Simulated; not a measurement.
Kinetic energies: the exact non-interacting value of the Kohn-Sham orbitals and orbital-free approximations, in hartree. Species: Tc [Kr] 4d5 5s2; Mc [Rn] 5f14 6d10 7s2 7p3; Be2+ [He]; Rg [Rn] 5f14 6d10 7s1; Mn2+ [Ar] 3d5. Method: non-relativistic Kohn-Sham, r2SCAN, spin-polarised, spherical densities, point nucleus; meta-GGA in the generalised Kohn-Sham scheme; computed with a radial shooting solver on a logarithmic mesh with Libxc functionals. Every spin shell is full or empty, so the densities are truly spherical. Functionals are evaluated on that one density, not self-consistently.

functional           Tc       Mc     Be2+       Rg     Mn2+
exact           4204.96  43583.2  13.6193  40075.5  1149.26
Thomas-Fermi     3972.9    41797   12.352    38417   1073.5
von Weizsacker   1838.6    13655   13.619    12705   606.84
TF + vW/9        4177.2    43314   13.865    39829   1140.9
APBEK            4211.6    43606   13.790    40099   1150.6
revAPBEK         4219.7    43655   13.911    40145   1153.8
Perdew 92        4177.6    43317   13.868    39831   1141.0
Pearson          4165.3    43263   13.191    39781   1134.2
DePristo-Kress   4202.9    43496   13.871    39998   1148.7

Timing: 5 timed runs behind this needed 0.06 to 0.36 s of wall time each (median 0.23 s), on one thread (processor not recorded).
